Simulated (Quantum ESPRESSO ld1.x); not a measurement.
Po45+, 39 electrons, occupied as [Kr] 4d3 (the NIST ground configuration). Method: Dirac Kohn-Sham, BLYP, spin-unpolarised, spherical densities, point nucleus; open shells are shared between the two j in proportion to 2j + 1; computed with ld1.x of Quantum ESPRESSO 7.5.

Normalised radial functions P(r) = r R(r) (large component), r in bohr:

```
   r/bohr * 4d3/2 (the largest magnitude, 1.93, reaches the edge; | marks zero)
 0.001891                             *
 0.002442                             *
 0.003155                             *
 0.004075                             *
 0.005264                             *
   0.0068                             *
 0.008784                             *
  0.01135                             *
  0.01466                             |*
  0.01893                             | *
  0.02446                             |  *
  0.03159                             |   *
  0.04114                             |      *
  0.05314                             |          *
  0.06864                             |              *
  0.08867                             |                *
   0.1145                             |               *
    0.148                             |        *
   0.1911                        *    |
   0.2469          *                  |
   0.3189  *                          |
    0.412     *                       |
   0.5322                *            |
   0.6874                        *    |
    0.888                            *|
    1.147                             *
    1.482                             *
    1.914                             *
```

4d3/2: eigenvalue -2317.4 eV, 1 radial node at r = 0.176 bohr, <r> = 0.345 bohr, 90 % of the charge inside 0.503 bohr.

The calculation behind this took 1.1 s of wall time on one thread (processor not recorded).
